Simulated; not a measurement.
Geometry (Å), basis def2-TZVPD:
```xyz
1

Zn     0.00000     0.00000     0.00000
```

Output of a run of the program:

```
Functional definition: PBE0
integrals: 0.01 GiB planned
332 factors; integrals over basis functions are off by at most 1.7e-4 eV
mean field: 0.14 GiB planned
mean field evaluation 1: about -48408.7225 eV, gradient 1.4e1 eV
mean field evaluation 2: about -48408.8208 eV, gradient 1.4e1 eV
mean field evaluation 4: about -48409.2216 eV, gradient 1.8e0 eV
mean field evaluation 8: about -48409.2309 eV, gradient 1.7e-2 eV
mean field evaluation 16: about -48409.1454 eV, gradient 2.1e0 eV
mean field evaluation 32: about -48408.8038 eV, gradient 1.4e1 eV
mean field evaluation 64: about -48407.2644 eV, gradient 3.5e1 eV
mean field -48409.23092266 eV, -1779.0064234525 hartree, gradient 2.3e-5 eV, S^2 2.001649; 6 other end points of the search recorded, 0 dependent functions left out
reference -48409.23095192 eV, -1779.0064245278 hartree; 16, 14 occupied and 35, 37 virtual orbitals, 332 factors
Total energy: -48409.23095192 eV, -1779.0064245278 hartree
```

**Question.** Write an input that produces this run.

**Answer.** Several could match. The run is the 3d¹⁰4s¹4p¹ triplet, an excited state of the zinc atom, whose ground state is the closed-shell 3d¹⁰4s² singlet. The input computed here:
Input:
```yaml
crystal:
  periodic: [false, false, false]
  atoms:
    - {symbol: Zn, position_ang: [0.00000000, 0.00000000, 0.00000000]}
basis:
  gaussian:
    orbitals: def2-TZVPD
hamiltonian:
  xc: {name: PBE0}
magnetization: {spin_polarized: true, initial_magnetization: 2}
scf: {lower_state_search: full}
```
